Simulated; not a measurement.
Values are calculated unless marked as measured or tabulated.
La2+, configuration [Xe] 5d1. Level of theory: Dirac Kohn-Sham, PBE, spin-unpolarised, spherical densities, point nucleus; open shells fill j = l - 1/2 first (a radial shooting solver on a logarithmic mesh with Libxc functionals).

Normalised radial functions P(r) = r R(r) (large component), r in bohr:

```
   r/bohr * 4d5/2, o 5p3/2 (the largest magnitude, 1.25, reaches the edge; | marks zero, & curves that meet)
 0.001179                             &
 0.001573                             &
 0.002115                             &
 0.002821                             &
 0.003793                             &
 0.005058                             &
 0.006801                             &
 0.009071                             *o
  0.01219                             *o
  0.01627                             *o
  0.02187                             * o
  0.02917                             |* o
  0.03921                             | * o
   0.0523                             |   &
  0.07032                             |   o *
  0.09379                             | o       *
   0.1261                           o |             *
   0.1682                        o    |              *
   0.2261                       o     |           *
   0.3016                           o | *
   0.4055                 *           |    o
   0.5408     *                       |         o
   0.7271  *                          |    o
   0.9697         *             o     |
    1.304             o    *          |
    1.739           o             *   |
    2.338                o           *|
    3.118                       o     *
    4.192                           o *
    5.592                             &
    7.518                             &
```

4d5/2: eigenvalue -115.17 eV, 1 radial node at r = 0.317 bohr, <r> = 0.771 bohr, 90 % of the charge inside 1.16 bohr. 5p3/2: eigenvalue -34.084 eV, 3 radial nodes at r = 0.111, 0.329, 0.839 bohr, <r> = 1.81 bohr, 90 % of the charge inside 2.63 bohr.

Run time: the run behind this took 0.15 s of wall time on one thread (processor not recorded).
